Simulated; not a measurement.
```yaml
crystal:
  periodic: [false, false, false]
  atoms:
    - {symbol: O, position_ang: [-0.920467, 0.206011, 1.428410]}
    - {symbol: B, position_ang: [0.256749, 0.193466, 0.789064]}
    - {symbol: C, position_ang: [0.315473, -0.283739, -0.725278]}
    - {symbol: F, position_ang: [-0.879706, -0.834317, -1.125516]}
    - {symbol: Cl, position_ang: [0.613824, 1.204212, -1.667217]}
    - {symbol: H, position_ang: [-1.645531, -0.117720, 0.879977]}
    - {symbol: H, position_ang: [1.240987, 0.555630, 1.356953]}
    - {symbol: H, position_ang: [1.110773, -0.980643, -0.992191]}
basis:
  gaussian: {orbitals: aug-cc-pVTZ, fitting: {mean_field: cc-pVTZ-jkfit}, nuclear_model: gaussian}
hamiltonian: {xc: {name: M06-2X}, dispersion: d3bj}
output: {forces: true}
```

```sh
$ dft run in.yaml --threads 2 --pin off --events-out ev --progress --plain --max-ram 4352MiB
```

Output, abridged:

```
Error: YAML parse error: error: line 14 column 19: hamiltonian.xc: no functional is named "M06-2X"; the names, which are not case-sensitive, are SVWN5, SPW92, PBE, PBE0, PBEsol, revPBE, revPBE0, RPBE, rPW86-PBE, HSE06, wPBEh, LC-wPBE, HISS, HF, BLYP, B3LYP, B3LYP5, BHLYP, CAM-B3LYP, r2SCAN, r2SCANh, r2SCAN0, r2SCAN50, B97, wB97, wB97X, wB97X-V, B97M-V, wB97M-V, B2PLYP, B2GP-PLYP, PBE0-DH, PBE-QIDH
12 | basis:
13 |   gaussian: {orbitals: aug-cc-pVTZ, fitting: {mean_field: cc-pVTZ-jkfit}, nuclear_m…
14 | hamiltonian: {xc: {name: M06-2X}, dispersion: d3bj}
15 | output: {forces: true}
```

(1) Something in this input is off. What?

Answers

(1) The method's name isn't one that the program takes here. The input was rejected before any iteration.

HSE06 is defined as in plane-wave codes.
